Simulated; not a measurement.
Reactions of C2H7NSi (`CN=C[SiH3]`).

Isolated molecules relaxed with PBE0-D4/def2-TZVP; ΔE leaves out vibrations. CCSD(T)/CBS is the MP2 limit (def2-TZVPP, def2-QZVPP) plus CCSD(T) − MP2 in def2-TZVPP, frozen cores. This one scheme is used for every species. Double bonds are as drawn, so ΔE can hold a change between cis and trans. Elements past krypton have def2 core potentials. For As, Se, Sn outer-core shells are correlated without core-valence functions, which leaves a few kJ/mol of doubt a bond. Scalar relativity is left out up to krypton. One conformer a species, not always the lowest.

Problem. Order these by ΔE at CCSD(T)/CBS, lowest first. (Estimate.)
A. `C/N=C\[SiH3]` + H₂ → `C=NC` + SiH₄
B. `C/N=C\[SiH3]` → `C[SiH2]C=N`
C. `C/N=C\[SiH3]` + `[AsH3]` → `[SiH3][AsH2]` + `C=NC`
D. `C/N=C\[SiH3]` + `CC[SeH]` → `CC[Se][SiH3]` + `C=NC`
E. `C/N=C\[SiH3]` + `[OH][Sn]([OH])([F])[Cl]` → `C[O][Sn]([OH])([F])[Cl]` + `N=C[SiH3]`
F. `C/N=C\[SiH3]` + `[AlH2][SeH]` → `C/N=C\[Se][AlH2]` + SiH₄
G. `C/N=C\[SiH3]` + `C[SiH]1[AlH][SiH2]1` → `CC[SiH]1[AlH][SiH2]1` + `N=C[SiH3]`

Solution. D (-0.83 eV), B (-0.67 eV), C (-0.51 eV), A (-0.41 eV), G (-0.11 eV), F (+0.13 eV), E (+0.39 eV).

Largest T1 diagnostic: 0.014, for `C[SiH]1[AlH][SiH2]1`.

Wall-clock times of runs on species here: PBE0-D4/def2-TZVP vibrational analysis (14 runs), 0.15 s to 6 min each. They ran on 2 to 4 threads of Arm Neoverse V1 or Arm Neoverse V2 (where recorded). Some shared hosts; development build.
